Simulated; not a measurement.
Basis-set series for C6H3FSn (`C#[C][Sn]([F])([C]#C)[C]#C`). Charge 0, multiplicity 1. Sn: def2 effective core potential. All single points use the PBE0-D4/def2-TZVP geometry.

```xyz
11

C     2.5180   -1.7484    0.7104
C     1.4695   -1.1626    0.6193
Sn   -0.3132   -0.1538    0.4466
F    -1.3658   -0.6727    1.9514
C    -0.0819    1.8840    0.5850
C     0.0609    3.0779    0.6567
C    -1.3790   -0.7161   -1.2187
C    -1.9946   -1.0419   -2.2014
H     3.4448   -2.2692    0.7952
H     0.1846    4.1350    0.7242
H    -2.5433   -1.3321   -3.0687
```

```tsv
functional	basis	functions	energy (Eh)	HOMO (eV)	LUMO (eV)
PBE0-D4	def2-TZVPP	309	-544.16085	-8.66	-1.46
PBE0-D4	def2-QZVPP	571	-544.18140	-8.67	-1.48
ωB97M-V	def2-TZVPP	309	-544.39447	-10.94	0.43
ωB97M-V	def2-QZVPP	571	-544.41292	-10.95	0.38
```

**Question.** Give the rows for def2-SVP. (Best estimate.)

**Answer.** The calculation gave: 
```
functional     basis  functions  energy (Eh)  HOMO (eV)  LUMO (eV)
   PBE0-D4  def2-SVP        139   -543.75855      -8.59      -1.33
   ωB97M-V  def2-SVP        139   -543.97958     -10.86       0.65
```

Positive LUMOs are unbound and depend on the basis.

Computed with an electronic-structure code.

Wall-clock times of runs on this molecule (11 atoms): PBE0-D4/def2-SVP single point, 3.1 s; B97M-V/def2-TZVPP single point, 21 s; wB97M-V/def2-TZVPP single point, 33 s; PBE0-D4/def2-TZVP vibrational analysis, 13 min. They ran on 4 threads of Intel Xeon at 2.5 GHz. The hosts were shared with other jobs. The program was a development build.
